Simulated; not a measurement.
Isoelectronic series with 42 electrons, all held in the configuration [Kr] 4d6, which need not be the ground one along the series. Calculated with a radial shooting solver on a logarithmic mesh with Libxc functionals: Dirac Kohn-Sham, LDA (Slater exchange, Perdew-Wang correlation), spin-unpolarised, spherical densities, finite nucleus; open shells are shared between the two j in proportion to 2j + 1; Fermi nuclear charge, rms radius of each element as measured or else 0.836 A^(1/3) + 0.57 fm. Total energies (hartree) and mean radii <r> (bohr):

ion,E (hartree),4d5/2,4d3/2,4p3/2
Er26+,-12777.6399,0.5028,0.4963,0.4981
Lu29+,-14152.0650,0.4673,0.4608,0.4658
W32+,-15609.6146,0.4367,0.4301,0.4375
Ir35+,-17152.9484,0.4099,0.4032,0.4123
Hg38+,-18785.1452,0.3862,0.3794,0.3898
Bi41+,-20509.7013,0.3652,0.3583,0.3695
Rn44+,-22330.2408,0.3463,0.3393,0.3512
Ac47+,-24251.9386,0.3293,0.3222,0.3346
U50+,-26278.5994,0.3139,0.3066,0.3193
Am53+,-28417.2113,0.2999,0.2924,0.3054
Cf56+,-30674.7846,0.2870,0.2794,0.2925
Md59+,-33057.5201,0.2752,0.2674,0.2806
Rf62+,-35574.7963,0.2643,0.2564,0.2695

Cost: 13 timed runs behind this took 0.09 to 0.11 s of wall time each (median 0.1 s), on one thread (processor not recorded).
